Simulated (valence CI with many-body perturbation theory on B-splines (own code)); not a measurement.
# Hs103+: electric-dipole lines

Level of theory: valence CI with perturbative core correlation (CI+MBPT): three valence electrons over a frozen Dirac-Fock core [He], a basis of 11 s, 11 p, 10 d, 8 f, 5 g, 2 h functions for each j, with the one-electron correlation potential Σ1, the two-electron term Σ2, the three-electron term Σ3, Breit, model QED; selected CI, second order for the rest, scaled by the run's own slope (own B-spline code, finite nucleus).

The last digits are not significant, and no measured levels were compared; by estimate large intervals hold to a few tenths of a per cent, small ones and those within an open d or f shell to about a per cent.

Lines 1 to 50 of 589 in falling wavelength, among levels below 349850 × 10³ cm⁻¹, chosen from the strongest by gf and those to the six lowest levels. Wavelengths and rates use the calculated energies. Electric multipoles are in the length gauge with retardation, E1 and E2 with the static RPA response of the core. Weak lines are less certain than strong ones. Lines between different terms over intervals too small for the method are left out, as are lines whose strength nearly cancels. The highest levels of a list are the least certain.

Levels are named by their leading jj configuration (3d3/2^4 stands for four electrons in 3d with j = 3/2), which in mixed levels can hold well under half, so a name can repeat and another be missing. Letters in brackets count levels of one name in rising energy.

```
λ vac (nm)                       Upper                       Lower   A (s⁻¹)  S (a.u.) with core polarisation  S without
     35.38  (2s 2p1/2 5g9/2) J=9/2 [b]  (2s 2p1/2 5f7/2) J=7/2 [b]  8.90e+08                         1.94e-01   1.94e-01
     35.24       (2p1/2^2 5g9/2) J=9/2       (2p1/2^2 5f7/2) J=7/2  9.48e+08                         2.05e-01   2.05e-01
     35.18  (2s 2p1/2 5g9/2) J=9/2 [a]  (2s 2p1/2 5f7/2) J=7/2 [a]  9.52e+08                         2.05e-01   2.05e-01
     35.12          (2s^2 5g9/2) J=9/2          (2s^2 5f7/2) J=7/2  9.57e+08                         2.05e-01   2.05e-01
     34.54     (2s 2p1/2 5g9/2) J=11/2      (2s 2p1/2 5f7/2) J=9/2  1.01e+09                         2.46e-01   2.46e-01
     20.85      (2s 2p1/2 5g7/2) J=5/2      (2s 2p1/2 5f5/2) J=3/2  3.90e+09                         1.05e-01   1.05e-01
     20.65  (2s 2p1/2 5g7/2) J=7/2 [b]  (2s 2p1/2 5f5/2) J=5/2 [b]  4.15e+09                         1.44e-01   1.44e-01
     20.56  (2s 2p1/2 5g7/2) J=7/2 [a]  (2s 2p1/2 5f5/2) J=5/2 [a]  4.58e+09                         1.57e-01   1.57e-01
     20.56       (2p1/2^2 5g7/2) J=7/2       (2p1/2^2 5f5/2) J=5/2  4.59e+09                         1.57e-01   1.57e-01
     20.55          (2s^2 5g7/2) J=7/2          (2s^2 5f5/2) J=5/2  4.59e+09                         1.57e-01   1.57e-01
     20.34      (2s 2p1/2 5g7/2) J=9/2      (2s 2p1/2 5f5/2) J=7/2  4.73e+09                         1.96e-01   1.96e-01
     19.46       (2p1/2^2 5f7/2) J=7/2       (2p1/2^2 5d5/2) J=5/2  9.55e+09                         2.78e-01   2.78e-01
     18.98      (2s 2p1/2 5f7/2) J=5/2      (2s 2p1/2 5d5/2) J=3/2  9.15e+09                         1.85e-01   1.85e-01
     18.96  (2s 2p1/2 5f7/2) J=7/2 [b]  (2s 2p1/2 5d5/2) J=5/2 [b]  9.48e+09                         2.55e-01   2.55e-01
     18.85  (2s 2p1/2 5f7/2) J=7/2 [a]  (2s 2p1/2 5d5/2) J=5/2 [a]  1.05e+10                         2.78e-01   2.78e-01
     18.79      (2s 2p1/2 5f7/2) J=9/2      (2s 2p1/2 5d5/2) J=7/2  1.06e+10                         3.47e-01   3.47e-01
     18.29          (2s^2 5f7/2) J=7/2          (2s^2 5d5/2) J=5/2  1.15e+10                         2.78e-01   2.78e-01
     10.04       (2p1/2^2 4f7/2) J=7/2       (2p1/2^2 4d5/2) J=5/2  1.95e+10                         7.79e-02   7.79e-02
     10.03      (2s 2p1/2 4f7/2) J=5/2      (2s 2p1/2 4d5/2) J=3/2  1.73e+10                         5.17e-02   5.17e-02
     9.910  (2s 2p1/2 4f7/2) J=7/2 [b]  (2s 2p1/2 4d5/2) J=5/2 [b]  1.85e+10                         7.09e-02   7.09e-02
     9.749  (2s 2p1/2 4f7/2) J=7/2 [a]  (2s 2p1/2 4d5/2) J=5/2 [a]  2.11e+10                         7.72e-02   7.72e-02
     9.603      (2s 2p1/2 4f7/2) J=9/2      (2s 2p1/2 4d5/2) J=7/2  2.22e+10                         9.72e-02   9.72e-02
     9.496          (2s^2 4f7/2) J=7/2          (2s^2 4d5/2) J=5/2  2.28e+10                         7.71e-02   7.71e-02
     9.174      (2s 2p1/2 5f5/2) J=3/2      (2s 2p1/2 5d3/2) J=1/2  6.25e+10                         9.52e-02   9.52e-02
     9.083  (2s 2p1/2 5f5/2) J=5/2 [b]  (2s 2p1/2 5d3/2) J=3/2 [b]  7.22e+10                         1.60e-01   1.60e-01
     9.057       (2p1/2^2 5f5/2) J=5/2       (2p1/2^2 5d3/2) J=3/2  8.78e+10                         1.93e-01   1.93e-01
     8.980  (2s 2p1/2 5f5/2) J=5/2 [a]  (2s 2p1/2 5d3/2) J=3/2 [a]  8.92e+10                         1.91e-01   1.91e-01
     8.958          (2s^2 5f5/2) J=5/2          (2s^2 5d3/2) J=3/2  9.04e+10                         1.93e-01   1.93e-01
     8.942      (2s 2p1/2 5f5/2) J=7/2      (2s 2p1/2 5d3/2) J=5/2  9.10e+10                         2.57e-01   2.57e-01
     8.607       (2p1/2^2 5d5/2) J=5/2       (2p1/2^2 5p3/2) J=3/2  1.32e+11                         2.49e-01   2.49e-01
     8.579      (2s 2p1/2 5d5/2) J=3/2      (2s 2p1/2 5p3/2) J=1/2  9.81e+10                         1.22e-01   1.22e-01
     8.575      (2s 2p1/2 5d5/2) J=7/2      (2s 2p1/2 5p3/2) J=5/2  1.33e+11                         3.31e-01   3.31e-01
     8.540  (2s 2p1/2 5d5/2) J=5/2 [a]  (2s 2p1/2 5p3/2) J=3/2 [a]  1.35e+11                         2.48e-01   2.48e-01
     8.526  (2s 2p1/2 5d5/2) J=5/2 [b]  (2s 2p1/2 5p3/2) J=3/2 [b]  1.14e+11                         2.10e-01   2.10e-01
     8.486          (2s^2 5d5/2) J=5/2          (2s^2 5p3/2) J=3/2  1.37e+11                         2.47e-01   2.47e-01
     4.755      (2s 2p1/2 4f5/2) J=3/2      (2s 2p1/2 4d3/2) J=1/2  1.26e+11                         2.68e-02   2.68e-02
     4.720  (2s 2p1/2 4f5/2) J=5/2 [b]  (2s 2p1/2 4d3/2) J=3/2 [b]  1.42e+11                         4.41e-02   4.41e-02
     4.708       (2p1/2^2 4f5/2) J=5/2       (2p1/2^2 4d3/2) J=3/2  1.75e+11                         5.41e-02   5.41e-02
     4.656  (2s 2p1/2 4f5/2) J=5/2 [a]  (2s 2p1/2 4d3/2) J=3/2 [a]  1.76e+11                         5.27e-02   5.27e-02
     4.637          (2s^2 4f5/2) J=5/2          (2s^2 4d3/2) J=3/2  1.80e+11                         5.32e-02   5.32e-02
     4.629      (2s 2p1/2 4f5/2) J=7/2      (2s 2p1/2 4d3/2) J=5/2  1.84e+11                         7.21e-02   7.21e-02
     4.416      (2s 2p1/2 4d5/2) J=7/2      (2s 2p1/2 4p3/2) J=5/2  3.57e+11                         1.21e-01   1.21e-01
     4.416       (2p1/2^2 4d5/2) J=5/2       (2p1/2^2 4p3/2) J=3/2  3.58e+11                         9.13e-02   9.13e-02
     4.372  (2s 2p1/2 4d5/2) J=5/2 [a]  (2s 2p1/2 4p3/2) J=3/2 [a]  3.63e+11                         8.99e-02   8.99e-02
     4.352  (2s 2p1/2 4d5/2) J=5/2 [b]  (2s 2p1/2 4p3/2) J=3/2 [b]  3.12e+11                         7.62e-02   7.62e-02
     4.334          (2s^2 4d5/2) J=5/2          (2s^2 4p3/2) J=3/2  3.62e+11                         8.72e-02   8.72e-02
     4.329      (2s 2p1/2 4d5/2) J=3/2      (2s 2p1/2 4p3/2) J=1/2  2.80e+11                         4.48e-02   4.48e-02
     3.258      (2s 2p1/2 2p3/2) J=5/2          (2s^2 2p3/2) J=3/2  1.22e+10                         1.25e-03   1.25e-03
     2.393       (2p1/2^2 2p3/2) J=3/2  (2s 2p1/2 2p3/2) J=3/2 [b]  3.39e+10                         9.17e-04   9.19e-04
     2.133  (2s 2p1/2 5d3/2) J=3/2 [b]  (2s 2p1/2 5p1/2) J=1/2 [b]  3.61e+12                         6.91e-02   6.91e-02
```

Cost: the run behind this took 88 s on one thread of Arm Neoverse V1. The host was shared, so the time is rough.
